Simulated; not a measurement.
The gradient vanishes at this geometry of OH3.

```xyz
4

O      0.0000     0.0000     0.2557
H      0.9996     0.0000    -0.0853
H     -0.4998     0.8657    -0.0853
H     -0.4998    -0.8657    -0.0853
```
Charge 0, spin multiplicity 2.

Problem. Minimum or saddle, according to PBE-D3(BJ)/def2-TZVP, unrestricted as run?

Solution. Minimum. Harmonic wavenumbers (cm⁻¹): 625, 832, 832, 1612, 1612, 2620. The finite-difference Hessian keeps the D3 coordination weights fixed. At this point <S²> = 0.75.
